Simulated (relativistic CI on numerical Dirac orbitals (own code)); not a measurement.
**Forbidden lines of Ds⁵⁵⁺**

Method of calculation: Dirac-Coulomb-Breit CI, orbitals from a KLI potential per configuration, model QED (radiative potential, 1s self-energy scaled to tabulated hydrogen-like ionisation energies), unscaled Slater integrals (own radial code, finite nucleus).

CI space (outside the closed core [Ar] 3d10): 4s2 4p6 4d10 4f9, 4s2 4p6 4d9 4f10, 4s2 4p6 4d8 4f11, 4s2 4p6 4d10 4f8 5s, 4s2 4p5 4d10 4f10, 4s2 4p6 4d10 4f7 5s2, 4s2 4p6 4d10 4f8 5p, 4s2 4p6 4d10 4f8 5d, 4s 4p6 4d10 4f10, 4p6 4d10 4f11, 4s 4p5 4d10 4f11, 4p6 4d10 4f9 5s2. Levels of other configurations are missing.

| λ vac (Å) | Lower | Upper | Type | A (s⁻¹) | gf | Branching (%) |
| --- | --- | --- | --- | --- | --- | --- |
| 234.17 | 4s2 4p6 4d10 4f9 4F°_9/2 [2] | 4s2 4p6 4d10 4f9 4G°_9/2 [34] | M1 | 1.72e+04 | 1.41e-06 | 6.8 |
| 240.00 | 4s2 4p6 4d10 4f9 4F°_9/2 [2] | 4s2 4p6 4d10 4f9 2H°_11/2 [32] | M1 | 2.33e+04 | 2.41e-06 | 39.3 |
| 242.99 | 4s2 4p6 4d10 4f9 4I°_15/2 [1] | 4s2 4p6 4d10 4f9 2I°_13/2 [29] | M1 | 4.25e+04 | 5.26e-06 | 28.6 |
| 244.51 | 4s2 4p6 4d10 4f9 4G°_11/2 [3] | 4s2 4p6 4d10 4f9 4G°_9/2 [34] | M1 | 9.25e+04 | 8.29e-06 | 36.6 |
| 248.37 | 4s2 4p6 4d10 4f9 4G°_11/2 [3] | 4s2 4p6 4d10 4f9 2I°_13/2 [33] | M1 | 2.05e+04 | 2.66e-06 | 68.1 |
| 250.86 | 4s2 4p6 4d10 4f9 4G°_11/2 [3] | 4s2 4p6 4d10 4f9 2H°_11/2 [32] | M1 | 1.11e+04 | 1.25e-06 | 18.7 |
| 274.74 | 4s2 4p6 4d10 4f9 4F°_9/2 [2] | 4s2 4p6 4d10 4f9 2H°_11/2 [28] | M1 | 1.30e+04 | 1.76e-06 | 25.1 |
| 278.05 | 4s2 4p6 4d10 4f9 4F°_9/2 [2] | 4s2 4p6 4d10 4f9 4G°_7/2 [27] | M1 | 2.54e+04 | 2.35e-06 | 8.5 |
| 283.27 | 4s2 4p6 4d10 4f9 4G°_11/2 [3] | 4s2 4p6 4d10 4f9 2I°_13/2 [29] | M1 | 1.01e+05 | 1.70e-05 | 67.9 |
| 285.56 | 4s2 4p6 4d10 4f9 4I°_15/2 [1] | 4s2 4p6 4d10 4f9 4H°_13/2 [17] | M1 | 1.23e+05 | 2.11e-05 | 81.8 |
| 289.08 | 4s2 4p6 4d10 4f9 4G°_11/2 [3] | 4s2 4p6 4d10 4f9 2H°_11/2 [28] | M1 | 2.63e+04 | 3.95e-06 | 50.9 |
| 304.70 | 4s2 4p6 4d10 4f9 2F°_7/2 [6] | 4s2 4p6 4d10 4f9 2H°_9/2 [36] | M1 | 2.10e+04 | 2.92e-06 | 66.4 |
| 309.70 | 4s2 4p6 4d10 4f9 4G°_11/2 [3] | 4s2 4p6 4d10 4f9 2H°_9/2 [24] | M1 | 2.91e+04 | 4.18e-06 | 81.1 |
| 309.91 | 4s2 4p6 4d10 4f9 2D°_5/2 [5] | 4s2 4p6 4d10 4f9 2G°_7/2 [31] | M1 | 3.28e+04 | 3.78e-06 | 13.2 |
| 315.27 | 4s2 4p6 4d10 4f9 4F°_9/2 [2] | 4s2 4p6 4d10 4f9 2H°_9/2 [19] | M1 | 2.85e+05 | 4.24e-05 | 67.9 |
| 317.14 | 4s2 4p6 4d10 4f9 2P°_3/2 [4] | 4s2 4p6 4d10 4f9 2D°_3/2 [25] | M1 | 3.09e+04 | 1.86e-06 | 60.2 |
| 318.25 | 4s2 4p6 4d10 4f9 4F°_9/2 [2] | 4s2 4p6 4d10 4f9 2I°_11/2 [18] | M1 | 2.94e+04 | 5.36e-06 | 7.6 |
| 318.91 | 4s2 4p6 4d10 4f9 4I°_15/2 [1] | 4s2 4p6 4d10 4f9 4K°_17/2 [12] | M1 | 1.21e+05 | 3.33e-05 | 99.6 |
| 321.86 | 4s2 4p6 4d10 4f9 2F°_7/2 [6] | 4s2 4p6 4d10 4f9 4G°_9/2 [34] | M1 | 1.32e+05 | 2.05e-05 | 52.3 |
| 334.29 | 4s2 4p6 4d10 4f9 4G°_11/2 [3] | 4s2 4p6 4d10 4f9 2H°_9/2 [19] | M1 | 1.18e+05 | 1.98e-05 | 28.2 |
| 337.61 | 4s2 4p6 4d10 4f9 2F°_7/2 [6] | 4s2 4p6 4d10 4f9 2G°_7/2 [31] | M1 | 2.07e+05 | 2.84e-05 | 83.7 |
| 337.65 | 4s2 4p6 4d10 4f9 4G°_11/2 [3] | 4s2 4p6 4d10 4f9 2I°_11/2 [18] | M1 | 3.56e+05 | 7.30e-05 | 92.2 |
| 337.93 | 4s2 4p6 4d10 4f9 2P°_3/2 [4] | 4s2 4p6 4d10 4f9 4P°_3/2 [21] | M1 | 3.11e+05 | 2.13e-05 | 68.5 |
| 342.84 | 4s2 4p6 4d10 4f9 4G°_11/2 [3] | 4s2 4p6 4d10 4f9 4H°_13/2 [17] | M1 | 2.30e+04 | 5.69e-06 | 15.3 |
| 361.70 | 4s2 4p6 4d10 4f9 4I°_15/2 [1] | 4s2 4p6 4d10 4f9 6H°_15/2 [8] | M1 | 5.22e+05 | 1.64e-04 | 100.0 |
| 370.67 | 4s2 4p6 4d10 4f9 2D°_5/2 [5] | 4s2 4p6 4d10 4f9 4G°_7/2 [27] | M1 | 1.41e+05 | 2.33e-05 | 47.1 |
| 375.03 | 4s2 4p6 4d10 4f9 4I°_15/2 [1] | 4s2 4p6 4d10 4f9 6H°_13/2 [7] | M1 | 5.95e+05 | 1.76e-04 | 91.8 |
| 375.72 | 4s2 4p6 4d10 4f9 4F°_9/2 [2] | 4s2 4p6 4d10 4f9 6F°_9/2 [11] | M1 | 1.51e+05 | 3.20e-05 | 24.7 |
| 383.04 | 4s2 4p6 4d10 4f9 2D°_5/2 [5] | 4s2 4p6 4d10 4f9 2F°_5/2 [26] | M1 | 4.66e+04 | 6.15e-06 | 63.7 |
| 383.44 | 4s2 4p6 4d10 4f9 4F°_9/2 [2] | 4s2 4p6 4d10 4f9 4F°_7/2 [10] | M1 | 6.13e+05 | 1.08e-04 | 96.6 |
| 389.52 | 4s2 4p6 4d10 4f9 2P°_3/2 [4] | 4s2 4p6 4d10 4f9 4D°_5/2 [16] | M1 | 3.23e+05 | 4.41e-05 | 85.6 |
| 390.84 | 4s2 4p6 4d10 4f9 4F°_9/2 [2] | 4s2 4p6 4d10 4f9 6F°_11/2 [9] | M1 | 1.94e+05 | 5.33e-05 | 67.6 |
| 401.44 | 4s2 4p6 4d10 4f9 2P°_3/2 [4] | 4s2 4p6 4d10 4f9 4D°_1/2 [14] | M1 | 5.59e+05 | 2.70e-05 | 100.0 |
| 403.05 | 4s2 4p6 4d10 4f9 4G°_11/2 [3] | 4s2 4p6 4d10 4f9 6F°_9/2 [11] | M1 | 4.31e+05 | 1.05e-04 | 70.5 |
| 411.01 | 4s2 4p6 4d10 4f9 2F°_7/2 [6] | 4s2 4p6 4d10 4f9 4G°_7/2 [27] | M1 | 1.30e+05 | 2.63e-05 | 43.2 |
| 416.38 | 4s2 4p6 4d10 4f9 2D°_5/2 [5] | 4s2 4p6 4d10 4f9 4P°_3/2 [21] | M1 | 1.43e+05 | 1.49e-05 | 31.5 |
| 420.51 | 4s2 4p6 4d10 4f9 4G°_11/2 [3] | 4s2 4p6 4d10 4f9 6F°_11/2 [9] | M1 | 9.27e+04 | 2.95e-05 | 32.3 |
| 423.31 | 4s2 4p6 4d10 4f9 2D°_5/2 [5] | 4s2 4p6 4d10 4f9 4G°_5/2 [20] | M1 | 3.73e+05 | 6.02e-05 | 77.5 |
| 445.58 | 4s2 4p6 4d10 4f9 2F°_7/2 [6] | 4s2 4p6 4d10 4f9 2F°_7/2 [23] | M1 | 5.66e+04 | 1.35e-05 | 68.6 |
| 476.75 | 4s2 4p6 4d10 4f9 2F°_7/2 [6] | 4s2 4p6 4d10 4f9 4G°_5/2 [20] | M1 | 1.02e+05 | 2.10e-05 | 21.3 |
| 480.47 | 4s2 4p6 4d10 4f9 4G°_11/2 [3] | 4s2 4p6 4d10 4f9 6H°_13/2 [7] | M1 | 5.34e+04 | 2.59e-05 | 8.2 |
| 497.89 | 4s2 4p6 4d10 4f9 2F°_7/2 [6] | 4s2 4p6 4d10 4f9 2H°_9/2 [19] | M1 | 1.52e+04 | 5.66e-06 | 3.6 |
| 524.96 | 4s2 4p6 4d10 4f9 6H°_13/2 [7] | 4s2 4p6 4d10 4f9 2H°_11/2 [32] | M1 | 1.37e+04 | 6.79e-06 | 23.1 |
| 573.07 | 4s2 4p6 4d10 4f9 2F°_7/2 [6] | 4s2 4p6 4d10 4f9 4D°_5/2 [16] | M1 | 5.43e+04 | 1.60e-05 | 14.4 |
| 667.49 | 4s2 4p6 4d10 4f9 2F°_7/2 [6] | 4s2 4p6 4d10 4f9 6F°_9/2 [11] | M1 | 2.88e+04 | 1.92e-05 | 4.7 |

Terms are leading LS components. Brackets give the number of a level in order of energy, since labels repeat. The list gives strong lines, with weight on those to low levels, among the lowest 400 of 9660 levels, so that lines to higher ones, which can be the strongest, are missing. Levels whose partners in the same complex of configurations lie outside the list can be far off, and so can their lines. Rates are taken at the computed energies, electric ones in the length gauge.

At this charge energies of transitions that change n are usually good to better than 1 %, and those within a shell (Δn = 0) to a few per cent.

LS names give the leading component of a level, which can be under half, so a name can repeat, a term be missing and a line seem to break the LS rules.

The calculation behind this took 8.9 s of wall time on one thread (processor not recorded).
